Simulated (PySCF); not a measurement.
CBr (SMILES [C]Br), doublet, at a GFN2-xTB geometry.

Here is a job for PySCF.
```python
from pyscf import gto, scf, dft

mol = gto.M(
    atom='''
C    -0.00000000   -0.00000000   -1.50332834
Br    0.00000000    0.00000000    0.25771343
''',
    basis='def2-tzvp',
    spin=1,
    verbose=4,
)

mf = dft.UKS(mol)
mf.xc = 'camb3lyp'
mf.kernel()
```

What does this run give for the number of basis functions, HOMO energy, Mulliken (on the basis functions themselves) charges in atom order, dipole moment?


* **number of basis functions**: 79
* **HOMO energy**: -7.70 eV
* **Mulliken (on the basis functions themselves) charges in atom order**: C1 -0.18, Br2 0.18
* **dipole moment**: 1.81 D

These values belong to the state on which the SCF converged, which isn't shown to be the lowest.
